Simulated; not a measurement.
Computed with an electronic-structure code on PBE0-D4/def2-TZVP structures; ΔE is electronic, products minus reactants. CCSD(T)/CBS adds triple-zeta CCSD(T) − MP2 to the extrapolated MP2 energy (def2 sets, frozen cores). This one scheme is used for every species. Each species was taken in one conformer, which may not be the lowest.

Reaction (hydrogenolysis of the Si–C bond): `C[SiH2]C(F)S` + H₂ → `FC([SiH3])S` + CH₄

| species | CCSD(T)/CBS(def2) energy (Eh) |
| --- | --- |
| `C[SiH2]C(F)S` | -866.96013 |
| H₂ | -1.17544 |
| `FC([SiH3])S` | -827.68200 |
| CH₄ | -40.46206 |

(1) Work out ΔE.

(2) What do rigid-rotor, harmonic-oscillator terms from PBE0-D4/def2-TZVP frequencies (298.15 K, 1 bar) make of the CCSD(T)/CBS value? (Best estimate.)

Largest T1 diagnostic among the species: 0.012.

## Answers

(1) ΔE = (-827.68200) + (-40.46206) − (-866.96013) − (-1.17544) = -0.00849 Eh = -22.3 kJ/mol.

(2) Computed: ΔZPE = +14.7 kJ/mol, ΔH = -10.7 kJ/mol, ΔS = 17 J/(mol·K), ΔG = -15.9 kJ/mol.

The D4 term adds +9.9 kJ/mol with B3LYP and +5.6 kJ/mol with PBE0; it sums over pairs of atoms, weighted by their polarisabilities, and B3LYP, whose exchange is more repulsive, gets the larger term. At CCSD(T), def2-SVP lies −14.1 kJ/mol from the extrapolated value and def2-TZVPP −2.5 kJ/mol. In def2-TZVPP, CCSD(T) changes the Hartree–Fock value by +22.2 kJ/mol (the triples alone add +4.0 kJ/mol) and MP2 changes it by +27.3 kJ/mol.

B3LYP here is the variant with VWN-RPA as its local correlation; programs differ in this.

Wall-clock times of runs on species here (2 to 12 atoms): PBE0-D4/def2-TZVPP single point (4 runs), 0.05 to 3.6 s each; CCSD(T)/def2-SVP single point (4 runs), 0.1 to 8 s each; CCSD(T)/def2-TZVPP single point (4 runs), 0.1 to 95 s each; PBE0-D4/def2-TZVP vibrational analysis (4 runs), 0.15 s to 3.7 min each. They ran on 2 to 4 threads of Arm Neoverse V1 or Intel Xeon Platinum 8559C (where recorded). Some hosts were shared with other jobs. The program was a development build.
